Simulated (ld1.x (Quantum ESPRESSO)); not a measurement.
## Dy: RRKJ pseudisation with PBE, scalar-relativistic reference atom.

ld1.x (Quantum ESPRESSO) 7.5 input, shortened:

```
&input
   title='Dy', zed=66., rel=1, dft='PBE', iswitch=3,
   config='[Xe] 4f10 5d0 6s2 6p0'
 /
 &inputp
   pseudotype=2, tm=.false., lloc=-1, rcloc=2.05,
   nlcc=.true., new_core_ps=.true.
 /
4
5S  1  0   2.00   0.00  1.55  1.55  0.0
5P  2  1   6.00   0.00  2.40  2.40  0.0
5D  3  2   0.00   0.00  2.95  2.95  0.0
4F  4  3  10.00   0.00  1.15  1.15  0.0
 &test
   configts(1)='4f10 5s2 5p6 5d0 6s2 6p0'
 /
```

Occupied shells without a wave of their own: 6s. They enter only through the test configuration that unscreens the potential, and ld1.x also counts them in the model core charge.

All-electron outer shells of the reference configuration (PBE, scalar-relativistic, ld1.x):

```
shell  level (eV)  outermost node (bohr)  outermost maximum (bohr)
   4p     -291.60                   0.28                      0.51
   4d     -153.01                   0.26                      0.53
   5s      -48.92                   0.63                      1.16
   5p      -25.35                   0.67                      1.33
   6s       -3.75                   1.57                      3.48
   4f       -3.11                      –                      0.54
   5d       -1.17                   0.76                      2.11
   6p       -1.16                   1.93                      4.82
```

**Question.** Does this generation succeed?

**Answer.** No. ld1.x (Quantum ESPRESSO) 7.5 stopped with "compute_phi: phi has nodes before r_c": the RRKJ expansion in Bessel functions gave a pseudo-wave with a node inside its radius. Before that it printed "This function has    1 nodes for 0 < r <    1.545".

The run behind this lasted 0.16 s of wall time on one thread (processor not recorded).
